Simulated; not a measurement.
Input:

Input:
```yaml
crystal:
  periodic: [false, false, false]
  atoms:
    - {symbol: N, position_ang: [-1.08372836, 0.34847019, 0.21841752]}
    - {symbol: C, position_ang: [0.04922519, -0.30284415, 0.14440779]}
    - {symbol: O, position_ang: [1.12873348, -0.05183555, -0.39476997]}
    - {symbol: H, position_ang: [-1.73912049, -0.20754205, 0.76279038]}
basis:
  gaussian:
    orbitals: def2-SVP
hamiltonian:
  xc: {name: PBE0}
total_charge: -1
magnetization: {spin_polarized: true, initial_magnetization: 1}
```

### Question
Predict the final energy.

### Answer
-168.32508 Eh (PBE0/def2-SVP). The basis has 47 functions.
